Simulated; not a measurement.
Neutral francium, 87 electrons, occupied as [Rn] 7s1.

All-electron calculation, Dirac Kohn-Sham, PBE, spin-unpolarised, spherical densities, point nucleus. Program: a radial shooting solver on a logarithmic mesh with Libxc functionals.

Energy parts (hartree):
part                       energy
total                 -24328.7531
kinetic                29030.8105
electron-nucleus      -62148.1382
Hartree                 9221.5836
exchange-correlation    -433.0090

Orbitals (lengths in bohr, moments of r in powers of bohr; <r^-3> diverges for s and p1/2; r(max) is where P^2 peaks):
| orbital | occ. | eigenvalue (hartree) | r(max) | <r^-3> |
|---|---|---|---|---|
| 1s1/2 | 2 | -3719.452 | 0.008939 | - |
| 2s1/2 | 2 | -679.7088 | 0.05273 | - |
| 2p1/2 | 2 | -654.0460 | 0.03815 | - |
| 2p3/2 | 4 | -547.0967 | 0.04646 | 28870 |
| 3s1/2 | 2 | -167.6222 | 0.1485 | - |
| 3p1/2 | 2 | -156.0161 | 0.1380 | - |
| 3p3/2 | 4 | -131.7470 | 0.1546 | 6990 |
| 3d3/2 | 4 | -113.0608 | 0.1195 | 1236 |
| 3d5/2 | 6 | -108.0063 | 0.1239 | 980.6 |
| 4s1/2 | 2 | -40.54303 | 0.3321 | - |
| 4p1/2 | 2 | -35.41437 | 0.3287 | - |
| 4p3/2 | 4 | -29.27518 | 0.3617 | 1782 |
| 4d3/2 | 4 | -21.01910 | 0.3509 | 291.0 |
| 4d5/2 | 6 | -19.87748 | 0.3606 | 225.1 |
| 4f5/2 | 6 | -9.08571 | 0.3122 | 52.90 |
| 4f7/2 | 8 | -8.80575 | 0.3165 | 49.84 |
| 5s1/2 | 2 | -8.11215 | 0.7049 | - |
| 5p1/2 | 2 | -6.23201 | 0.7314 | - |
| 5p3/2 | 4 | -4.91740 | 0.8045 | 378.5 |
| 5d3/2 | 4 | -2.21226 | 0.8934 | 47.43 |
| 5d5/2 | 6 | -2.02992 | 0.9194 | 36.06 |
| 6s1/2 | 2 | -1.03831 | 1.583 | - |
| 6p1/2 | 2 | -0.57155 | 1.780 | - |
| 6p3/2 | 4 | -0.40436 | 2.008 | 45.59 |
| 7s1/2 | 1 | -0.07982 | 4.607 | - |

The highest occupied level is 7s1/2 at -2.172 eV. Summed over all electrons, <r^2> = 101.1 bohr^2, which gives a Langevin (diamagnetic) susceptibility term of -80 x 10^-6 cm^3/mol. The density falls to 0.001 e/bohr^3 at r = 4.91 bohr.

The calculation behind this took 0.19 s of wall time on one thread (processor not recorded).
